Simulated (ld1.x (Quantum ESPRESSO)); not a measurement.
Scattering properties, ultrasoft potential for mendelevium (Md)

mendelevium, ultrasoft, made with ld1.x (Quantum ESPRESSO) 7.5 (LDA (PZ), fully relativistic). Core [Rn], reference 5f13 6d0 7s1 7p0 (charge +1). Waves: 7s (bound): rcut 2.50, rcutus 3.45 bohr; 7s channel at -0.25 Ry: rcut 2.50, rcutus 3.45 bohr; 7p (bound, empty): rcut 2.80, rcutus 3.45 bohr; 7p channel at 1 Ry: rcut 2.80, rcutus 3.45 bohr; 6d (bound, empty): rcut 2.60, rcutus 3.50 bohr; 6d channel at 0.05 Ry: rcut 2.60, rcutus 3.50 bohr; 5f (bound): rcut 0.95, rcutus 1.15 bohr; 5f channel at 0.55 Ry: rcut 0.95, rcutus 1.15 bohr. Local part: all-electron potential smoothed inside 2.05 bohr (lloc = -1). Core correction: Bessel-smoothed model core inside 0.55 bohr. Augmentation charge: PSQ, inside the norm-conserving radii.

Open shells are filled in proportion to 2j + 1 (rel_dist='average').

The phase is arctan(r·u′/u) with u = r·R(r), unwrapped; energies in Ry, scanned from -3 to 5 Ry. A pole is an energy at which the radial function vanishes at the test radius. The pseudo phase is shifted by a multiple of π to meet the all-electron one at the reference energy, and phase errors are pseudo minus all-electron; the curves can meet again beyond the range given. Levels narrower than the energy grid can be missing from the lists of poles.

| channel | radius (bohr) | reference energy (Ry) | poles, all-electron | poles, pseudo | unbroken range about the reference energy with phases within 0.05 rad | phase error 1 Ry above the reference energy (rad) |
| --- | --- | --- | --- | --- | --- | --- |
| s | 3.82 | -0.74 | -0.06, 4.07 | -0.06, 3.30 | below 1.5 | -0.000 |
| p1/2 | 3.82 | -0.46 | 0.62, 4.95 | 0.62, 4.63 | below 0.1 | +0.000 |
| p3/2 | 3.82 | -0.37 | -2.12, 1.23 | -1.97, 1.23, 4.32 | -1.9 to 2.6 | -0.000 |
| d3/2 | 3.82 | -0.50 | -0.22, 2.77 | -0.22, 0.69 | below 0.4 | -0.147 |
| d5/2 | 3.82 | -0.46 | -0.12, 2.94 | -0.12, 3.42 | below 0.9 | +0.004 |
| f5/2 | 3.82 | -1.00 | -0.98, 1.75 | -0.98, 1.75 | the whole range | +0.000 |
| f7/2 | 3.82 | -0.84 | -0.83, 1.79 | -0.83, 1.79 | the whole range | +0.000 |

Note: ghost states, extra bound levels that the all-electron valence spectrum of the same l lacks: s at -109.3 eV, p3/2 at -27.1 eV, d5/2 at -4.4 eV (d3/2 not tested). A true bound ghost makes a file unfit for plane-wave use. Its overlap operator is not positive definite in a basis up to 400 Ry (lowest eigenvalue d3/2 -0.02), so the file is unfit for use: the generalised eigenproblem breaks down once the basis is large enough, and its test numbers describe a broken file.

Phases in the d5/2 channel:

| E (Ry) | all-electron | pseudo |
| --- | --- | --- |
| -3.00 | 1.406 | 1.406 |
| -2.52 | 1.387 | 1.387 |
| -2.04 | 1.360 | 1.360 |
| -1.56 | 1.314 | 1.313 |
| -1.08 | 1.205 | 1.204 |
| -0.60 | 0.325 | 0.323 |
| -0.12 | -1.569 | -1.569 |
| 0.36 | -1.793 | -1.792 |
| 0.84 | -2.148 | -2.122 |
| 1.32 | -3.849 | -3.670 |
| 1.80 | -4.475 | -4.417 |
| 2.28 | -4.620 | -4.581 |
| 2.76 | -4.692 | -4.654 |
| 3.24 | -4.744 | -4.699 |
| 3.72 | -4.795 | -4.733 |
| 4.20 | -4.864 | -4.763 |
| 4.68 | -5.016 | -4.794 |

The run behind this took 2.9 s on one thread (processor not recorded).
